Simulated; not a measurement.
The numbers below are computed, except where a source is named.
Spin polarisation of the 6p4 shell in At+. Start: [Hg] 6p(up 2, down 2); electrons of 6p are moved from spin down to spin up, other shells keep equal spins. Code: a radial shooting solver on a logarithmic mesh with Libxc functionals. Model: scalar-relativistic Kohn-Sham, r2SCAN, spin-polarised, spherical densities, finite nucleus; meta-GGA in the generalised Kohn-Sham scheme; Fermi nuclear charge, rms radius of each element as measured or else 0.836 A^(1/3) + 0.57 fm.

moment (Bohr magnetons)  E - E(0) (eV)  e(6p up) (eV)  e(6p down) (eV)  6s down minus up (eV)  5d down minus up (eV)
0                                0.000        -14.720          -14.720                  0.000                  0.000
0.5                             -0.058        -14.940          -14.479                  0.420                  0.056
1                               -0.231        -15.142          -14.214                  0.843                  0.113
1.5                             -0.522        -15.326          -13.921                  1.272                  0.169
2                               -0.934        -15.494          -13.598                  1.709                  0.226

At moment 2 the spin-polarisation energy is -0.934 eV and the 6p exchange splitting 1.897 eV, that is 0.948 eV per Bohr magneton; E = -I m^2/4 would give I = 0.934 eV.

Timing: 5 timed runs behind this took 0.33 to 0.36 s of wall time each (median 0.33 s), on one thread (processor not recorded).
